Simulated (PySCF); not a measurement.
C₂H₆AlBrO. Atoms are numbered in the order given.

```xyz
11

Al     0.6526    -0.5763     0.0000
Br    -0.3976     1.4430     0.0000
C      2.5840    -0.7223     0.0000
H      2.9069    -1.7750     0.0000
H      3.0138    -0.2255     0.8858
H      3.0138    -0.2255    -0.8858
O     -0.3290    -1.9552     0.0000
C     -1.6912    -2.2780     0.0000
H     -1.9436    -2.8802     0.8911
H     -2.3389    -1.3815     0.0000
H     -1.9436    -2.8802    -0.8911
```

The structure is a stationary point at B3LYP-D3(BJ)/def2-SVP. One conformer was computed; it need not be the lowest.

Level of theory: PySCF with B3LYP/def2-TZVP.

ESP charges are fitted to the potential on shells at 1.4 to 2.0 van der Waals radii. Atomic charges (e):

```tsv
atom	IAO	Löwdin	Mulliken	meta-Löwdin	ESP fit
Al1	1.09	-0.22	0.59	0.98	0.92
Br2	-0.33	0.24	-0.28	-0.33	-0.31
C3	-0.81	-0.48	-0.54	-0.64	-0.85
H4	0.16	0.14	0.14	0.13	0.20
H5	0.16	0.14	0.13	0.13	0.19
H6	0.16	0.14	0.13	0.13	0.19
O7	-0.66	0.08	-0.34	-0.62	-0.46
C8	-0.17	-0.36	-0.15	-0.09	-0.11
H9	0.13	0.10	0.11	0.11	0.09
H10	0.12	0.10	0.11	0.10	0.05
H11	0.13	0.10	0.11	0.11	0.09
```
